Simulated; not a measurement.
Reactions of C$_{2}$H$_{7}$AlO (`CO[CH2][AlH2]`).

Program: an electronic-structure code. Geometries: PBE0-D4/def2-TZVP. ΔE: electronic, gas phase. CCSD(T)/CBS adds triple-zeta CCSD(T) − MP2 to the extrapolated MP2 energy (def2 sets, frozen cores). This one scheme is used for every species. Functionals use def2-TZVPP. Triplets are unrestricted, without spin–orbit coupling. For Ge outer-core shells are correlated without core-valence functions, which leaves a few kJ/mol of doubt a bond. Scalar relativity is left out up to krypton. One conformer a species, not always the lowest.

```json
{"reaction": "`CO[CH2][AlH2]` + `[SiH3][SiH2][SiH2][SiH2][GeH3]` → `CO[CH2][AlH][SiH3]` + `[SiH3][SiH2][SiH2][GeH3]`", "CCSD(T)/CBS(def2) (kcal/mol)": "?"}
{"reaction": "`CO[CH2][AlH2]` + `OC[SiH](F)F` → `F[SiH](F)[AlH2]` + `COCCO`", "CCSD(T)/CBS(def2) (kcal/mol)": "-1.2"}
{"reaction": "`CO[CH2][AlH2]` + `[CH3][GeH2][SH]` → `CO[CH2][AlH][CH3]` + `[SH][GeH3]`", "CCSD(T)/CBS(def2) (kcal/mol)": "-0.7"}
{"reaction": "`CO[CH2][AlH2]` + `O[SiH2][SiH2]O[SiH3]` → `[AlH2][SiH2]O[SiH3]` + `COC[SiH2]O`", "CCSD(T)/CBS(def2) (kcal/mol)": "-2.2"}
{"reaction": "`CO[CH2][AlH2]` + `F[SiH2]N([SiH3])[SiH3]` → `[AlH2][N]([SiH3])[SiH3]` + `COC[SiH2]F`", "CCSD(T)/CBS(def2) (kcal/mol)": "-6.7"}
{"reaction": "`CO[CH2][AlH2]` + `F[SiH]1[CH2][GeH2]1` → `CO[CH2][AlH][F]` + `[CH2]1[SiH2][GeH2]1`", "CCSD(T)/CBS(def2) (kcal/mol)": "?"}
{"reaction": "`CO[CH2][AlH2]` → `C[O][AlH2]` + `[CH2]` (triplet)", "CCSD(T)/CBS(def2) (kcal/mol)": "56.6"}
{"reaction": "`CO[CH2][AlH2]` + `C[Si](O)(F)Cl` → `C[Si](F)(Cl)[O][AlH2]` + `COC`", "CCSD(T)/CBS(def2) (kcal/mol)": "?"}
{"reaction": "`CO[CH2][AlH2]` + CH₃SH → `C[S][AlH2]` + `COC`", "CCSD(T)/CBS(def2) (kcal/mol)": "-32.6"}
{"reaction": "`CO[CH2][AlH2]` + `N[SiH2]N` → `N[SiH2]N[CH2][AlH2]` + CH₃OH", "CCSD(T)/CBS(def2) (kcal/mol)": "0.4"}
```

(1) Fill in the missing values. (An estimate is asked.)

Largest T1 diagnostic: 0.013, for `[SiH3][SiH2][SiH2][SiH2][GeH3]`.

Results:

(1) The calculation gave: `CO[CH2][AlH2]` + `[SiH3][SiH2][SiH2][SiH2][GeH3]` → `CO[CH2][AlH][SiH3]` + `[SiH3][SiH2][SiH2][GeH3]`: +1.8 kcal/mol; `CO[CH2][AlH2]` + `F[SiH]1[CH2][GeH2]1` → `CO[CH2][AlH][F]` + `[CH2]1[SiH2][GeH2]1`: -16.7 kcal/mol; `CO[CH2][AlH2]` + `C[Si](O)(F)Cl` → `C[Si](F)(Cl)[O][AlH2]` + `COC`: -44.8 kcal/mol.

Wall times of runs on species here (3 to 17 atoms): PBE0-D4/def2-TZVPP single point (29 runs), 0.35 to 7.5 s each on 2 to 8 threads, plus one NVIDIA H100 GPU for one of the runs; PBE0-D4/def2-TZVP relaxation (29 runs), 2.4 s to 4.6 min each on 2 to 8 threads, plus one NVIDIA H100 GPU for 2 of the runs; CCSD(T)/def2-TZVPP single point (29 runs), 1 s to 18 min each on 2 to 8 threads, plus one NVIDIA H100 GPU for 5 of the runs; PBE0-D4/def2-TZVP vibrational analysis (19 runs), 1.9 s to 4 min each on 2 to 8 threads. They ran on various AMD EPYC, Arm Neoverse and Intel Xeon processors (where recorded). Some hosts and some GPUs were shared with other jobs. The program was a development build.
